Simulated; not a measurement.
The numbers below are computed, except where a source is named.
All-electron atom: neutral roentgenium in [Rn] 5f14 6d10 7s1 (a chosen configuration; the ground configuration is not known). Level of theory: scalar-relativistic Kohn-Sham, LB94 model potential, spin-polarised, spherical densities, finite nucleus; open shells are filled with parallel spins first (spin-orbit coupling, left out, can overturn this in heavy ions); Fermi nuclear charge, rms radius 6.05 fm (estimated from 0.836 A^(1/3) + 0.57 fm) (a radial shooting solver on a logarithmic mesh with Libxc functionals).

Normalised radial functions P(r) = r R(r), r in bohr:

r           5f up    7s up
0.001571   0.0000   0.0587
0.002498   0.0000   0.0653
0.003973   0.0000   0.0637
0.00637    0.0001   0.0450
0.01013    0.0006   0.0023
0.01611    0.0029  -0.0580
0.02583    0.0141  -0.0930
0.04108    0.0580  -0.0283
0.06534    0.1963   0.1086
0.1047     0.4967   0.0617
0.1666     0.7452  -0.1665
0.2649     0.3129   0.0349
0.4248    -0.8411   0.1986
0.6756    -1.2932  -0.3058
1.074     -0.7034  -0.0645
1.723     -0.1593   0.6435
2.74      -0.0143   0.6330
4.357     -0.0003   0.2376
6.985     0.0000   0.0281

5f up: eigenvalue -70.474 eV, 1 radial node at r = 0.305 bohr, <r> = 0.727 bohr, 90 % of the charge inside 1.10 bohr. 7s up: eigenvalue -13.711 eV, 6 radial nodes at r = 0.0103, 0.0453, 0.118, 0.255, 0.518, 1.12 bohr, <r> = 2.51 bohr, 90 % of the charge inside 3.68 bohr.

Time and hardware: the run behind this needed 5.5 s (wall time) on one thread (processor not recorded).
